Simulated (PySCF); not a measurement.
CF2I, charge +1, singlet, geometry from GFN2-xTB (a state made from the parent by changing its charge) (core potentials on I); PySCF with B3LYP/def2-SVP.

The PySCF input:
```python
from pyscf import gto, scf, dft

mol = gto.M(
    atom='''
F    -1.93329424   -1.01662280   -0.00233973
C    -1.22830140    0.02741489   -0.00872075
F    -1.88585171    1.10186364   -0.02477562
I     0.78758721   -0.01757843    0.00559175
''',
    basis='def2-svp',
    ecp={'I': 'def2-svp'},
    charge=1,
    verbose=4,
    symmetry=True,
    symmetry_subgroup='C2',
)

mf = dft.RKS(mol)
mf.xc = 'b3lyp'
mf.kernel()
mf.analyze()
```

What the program printed (banner, timings and long lists left out):

```
PySCF version 2.14.0

[INPUT] verbose = 4
[INPUT] num. atoms = 4
[INPUT] num. electrons = 48
[INPUT] charge = 1
[INPUT] spin (= nelec alpha-beta = 2S) = 0
[INPUT] symmetry True subgroup C2
[INPUT] Mole.unit = angstrom
[INPUT] Symbol           X                Y                Z      unit          X                Y                Z       unit  Magmom
[...]
nuclear repulsion = 187.113076967924
point group symmetry = C2v, use subgroup C2
symmetry origin: [4.41754145e-09 2.69960876e-09 2.45418977e-09]
symmetry axis x: [-0.00685949  0.01074328  0.99991876]
symmetry axis y: [-0.02238767 -0.9996933   0.01058728]
symmetry axis z: [ 0.99972583 -0.02231323  0.0070979 ]
num. orbitals of irrep A = 36
num. orbitals of irrep B = 32
number of shells = 28
number of NR pGTOs = 133
number of NR cGTOs = 68
basis = def2-svp
ecp = {'I': 'def2-svp'}

******** <class 'pyscf.dft.rks_symm.SymAdaptedRKS'> ********
method = SymAdaptedRKS
initial guess = minao
damping factor = 0
level_shift factor = 0
DIIS = <class 'pyscf.scf.diis.CDIIS'>
diis_start_cycle = 1
diis_space = 8
diis_damp = 0
SCF conv_tol = 1e-09
SCF conv_tol_grad = None
SCF max_cycles = 50
direct_scf = True
direct_scf_tol = 1e-13
XC library pyscf.dft.libxc version 7.1.2
    S. Lehtola, C. Steigemann, M. J. T. Oliveira, and M. A. L. Marques,  SoftwareX 7, 1–5 (2018)
XC functionals = b3lyp
    P. J. Stephens, F. J. Devlin, C. F. Chabalowski, and M. J. Frisch,  J. Phys. Chem. 98, 11623 (1994)
radial grids:
    Treutler-Ahlrichs [JCP 102, 346 (1995); DOI:10.1063/1.469408] (M4) radial grids

becke partition: Becke, JCP 88, 2547 (1988); DOI:10.1063/1.454033
pruning grids: <function nwchem_prune>
grids dens level: 3
symmetrized grids: True
atomic radii adjust function: <function treutler_atomic_radii_adjust>
small_rho_cutoff = 0
Freeze 0 electrons in irreps []
    48 free electrons in irreps A B
Set gradient conv threshold to 3.16228e-05
Initial guess from minao.
tot grids = 64600
init E= -504.86327824963
HOMO (B) = -0.809922612193223  LUMO (A) = -0.700606942504162  gap/eV = 2.97463
cycle= 1 E= -533.118672426938  delta_E= -28.3  |g|= 3.09  |ddm|= 8.53
HOMO (B) = -0.376527813382783  LUMO (A) = -0.376340056357392  gap/eV = 0.00511

WARN: A LUMO -0.376340056357392 < system HOMO -0.376527813382783

WARN: B HOMO -0.376527813382783 > system LUMO -0.376340056357392

cycle= 2 E= -524.818731457732  delta_E=  8.3  |g|= 5.82  |ddm|= 9.66
HOMO (B) = -0.456397120077498  LUMO (A) = -0.181976564410643  gap/eV = 7.46736
cycle= 3 E= -534.695696508333  delta_E= -9.88  |g|= 1.11  |ddm|= 7.34
HOMO (B) = -0.538312567955199  LUMO (B) = -0.456994834126263  gap/eV = 2.21277
cycle= 4 E= -534.762501673618  delta_E= -0.0668  |g|= 0.932  |ddm|= 2.14
HOMO (B) = -0.540877628192473  LUMO (B) = -0.369847491010546  gap/eV = 4.65397
cycle= 5 E= -535.018801068652  delta_E= -0.256  |g|= 0.166  |ddm|= 1.13
HOMO (B) = -0.532717324334054  LUMO (B) = -0.371103891112366  gap/eV = 4.39773
cycle= 6 E= -535.022423642082  delta_E= -0.00362  |g|= 0.12  |ddm|= 0.202
HOMO (B) = -0.530652076385312  LUMO (B) = -0.366232676481467  gap/eV = 4.47408
cycle= 7 E= -535.024807024706  delta_E= -0.00238  |g|= 0.016  |ddm|= 0.0735
HOMO (B) = -0.532464778714404  LUMO (B) = -0.365527093505481  gap/eV = 4.54261
cycle= 8 E= -535.024893221029  delta_E= -8.62e-05  |g|= 0.00237  |ddm|= 0.0258
HOMO (B) = -0.532402431600048  LUMO (B) = -0.365664106128179  gap/eV = 4.53718
cycle= 9 E= -535.024895177473  delta_E= -1.96e-06  |g|= 0.000548  |ddm|= 0.00332
HOMO (B) = -0.532339777633482  LUMO (B) = -0.365683044401319  gap/eV = 4.53496
cycle= 10 E= -535.024895260898  delta_E= -8.34e-08  |g|= 0.000179  |ddm|= 0.000616
HOMO (B) = -0.532332248084192  LUMO (B) = -0.365699811265245  gap/eV = 4.53430
cycle= 11 E= -535.024895272457  delta_E= -1.16e-08  |g|= 4.12e-06  |ddm|= 0.000251
HOMO (B) = -0.532332724045114  LUMO (B) = -0.365699926218216  gap/eV = 4.53431
cycle= 12 E= -535.024895272462  delta_E= -5e-12  |g|= 4.39e-07  |ddm|= 4.83e-06
HOMO (B) = -0.532332572679646  LUMO (B) = -0.36569976347231  gap/eV = 4.53431
Extra cycle  E= -535.024895272461  delta_E= 1.59e-12  |g|= 4.56e-07  |ddm|= 1.03e-06
converged SCF energy = -535.024895272461
**** SCF Summaries ****
Total Energy =                        -535.024895272460753
Nuclear Repulsion Energy =             187.113076967924428
One-electron Energy =                -1205.781307170198261
Two-electron Energy =                  483.643334929813079
Two-electron Coulomb Energy =          531.941422148880633
DFT Exchange-Correlation Energy =      -48.298087219067568
HOMO-LUMO gap [eV] =                     4.534309694937813
Wave-function symmetry = A
occupancy for each irrep:      A    B
                              13   11
**** MO energy ****
[...]
WARN: System has nonzero charge 1; the dipole moment is origin-dependent.
Location of origin: [0. 0. 0.]

Dipole moment(X, Y, Z, Debye): -0.81821,  0.01826, -0.00581
```
